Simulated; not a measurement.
No4+, 98 electrons, occupied as [Rn] 5f11.75 7s0.25 (fractional occupations, a model configuration). All-electron calculation, scalar-relativistic Kohn-Sham, SCAN, spin-polarised, spherical densities, finite nucleus; open shells are filled with parallel spins first (spin-orbit coupling, left out, can overturn this in heavy ions); meta-GGA in the generalised Kohn-Sham scheme; Fermi nuclear charge, rms radius 5.9 fm (estimated from 0.836 A^(1/3) + 0.57 fm). Program: a radial shooting solver on a logarithmic mesh with Libxc functionals.

Normalised radial functions P(r) = r R(r), r in bohr:

| r | 6p down |
|---|---|
| 0.0009116 | 0.0030 |
| 0.00145 | 0.0062 |
| 0.002306 | 0.0127 |
| 0.003667 | 0.0255 |
| 0.005786 | 0.0489 |
| 0.009202 | 0.0893 |
| 0.01464 | 0.1451 |
| 0.02328 | 0.1877 |
| 0.03702 | 0.1385 |
| 0.05841 | -0.0677 |
| 0.09289 | -0.2568 |
| 0.1477 | 0.0096 |
| 0.235 | 0.3552 |
| 0.3737 | -0.2094 |
| 0.5896 | -0.4198 |
| 0.9377 | 0.6133 |
| 1.491 | 0.9436 |
| 2.372 | 0.3641 |
| 3.772 | 0.0356 |
| 5.952 | 0.0005 |

6p down: eigenvalue -70.832 eV, 4 radial nodes at r = 0.0517, 0.146, 0.332, 0.731 bohr, <r> = 1.46 bohr, 90 % of the charge inside 2.09 bohr.

Empty levels of this run are not shown, since the potential may be unsettled where no density lies.

Time and hardware: the run behind this took 0.3 s of wall time on one thread (processor not recorded).
